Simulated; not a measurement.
Job for the program: U-CCSD(T)/cc-pVDZ on BH5O (SMILES B.O), a point of a bond scan (R = 1.439 Å).

Input:
```yaml
crystal:
  periodic: [false, false, false]
  atoms:
    - {symbol: B, position_ang: [0.87513279, 0.07069672, 0.37828373]}
    - {symbol: H, position_ang: [1.33108498, -1.29423865, 0.38311105]}
    - {symbol: H, position_ang: [1.39181257, 0.79226646, -0.43629301]}
    - {symbol: H, position_ang: [0.66168382, 0.56389214, 1.45036929]}
    - {symbol: O, position_ang: [-0.73148871, -0.11392393, -0.23247977]}
    - {symbol: H, position_ang: [-0.68942515, -0.48883268, -1.12209752]}
    - {symbol: H, position_ang: [-1.14291849, 0.75733131, -0.30586579]}
basis:
  gaussian:
    orbitals: cc-pVDZ
correlation: {method: ccsd_t, electrons: outside_noble_gas}
scf: {omitted_lower_state_checks: [cluster_reference]}
magnetization: {spin_polarized: true, initial_magnetization: 0}
```

Question: Give the final energy of this run.

Answer: -102.7661 hartree (reference determinant -102.4163, T1 diagnostic 0.009).
